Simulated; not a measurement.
Calculated with an electronic-structure code (gas phase, PBE0-D4/def2-TZVP geometries, no zero-point term in ΔE). CBS: MP2 limit from def2 TZ/QZ plus the TZ coupled-cluster correction, frozen cores. This one scheme is used for every species. Functionals use def2-TZVPP. B3LYP here is the variant with VWN-RPA as its local correlation; programs differ in this. Each species was taken in one conformer, which may not be the lowest. Close contacts that the SMILES don't draw, and that count in the energies: Al···F 2.08 Å in `C=C(F)[SiH2][O][AlH2]`.

Reaction (ligand exchange at the Si–O bond): `C=C(F)[SiH2][O][AlH2]` + NH₃ → `C=C(F)[SiH2]N` + `[OH][AlH2]`

```tsv
level	ΔE (kJ/mol)	difference from CCSD(T)/CBS
PBE-D4	71.7	-13.4
r2SCAN-D4	84.7	-0.4
B3LYP-D4	80.0	-5.1
ωB97X-V	81.5	-3.6
ωB97M-V	82.5	-2.6
B2PLYP	78.1	-7.0
r2SCAN	83.5	-1.6
B3LYP	72.3	-12.8
SCS-MP2/def2-TZVPP	83.1	-2.0
CCSD/def2-TZVPP	83.9	-1.2
CCSD(T)/def2-TZVPP	85.0	-0.1
MP2/def2-QZVPP	82.6	-2.5
SCS-MP2/def2-QZVPP	83.6	-1.5
HF/CBS(def2)	81.8	-3.3
MP2/CBS(def2)	82.1	-3.0
CCSD/CBS(def2)	84.0	-1.1
CCSD(T)/CBS	85.1	0
```

Largest T1 diagnostic among the species: 0.013.

The D4 term adds +7.7 kJ/mol with B3LYP and +4.2 kJ/mol with PBE0; it sums over pairs of atoms, weighted by their polarisabilities, and B3LYP, whose exchange is more repulsive, gets the larger term. From PBE to PBE0 (25 % exact exchange), in def2-TZVPP and without D4, ΔE moves by +4.6 kJ/mol.

CCSD(T)/CBS has its own doubt, a few kJ/mol and more with outer-core shells, so smaller differences from it don't rank the levels.

Wall times of runs on species here (4 to 12 atoms): PBE0-D4/def2-TZVPP single point (4 runs), 0.46 to 4.7 s each; CCSD(T)/def2-TZVPP single point (4 runs), 1.6 s to 6.3 min each. They ran on 2 to 4 threads of AMD EPYC 7R13 or Arm Neoverse V1 (where recorded). Some hosts were shared, so the times are rough. The program was a development build.
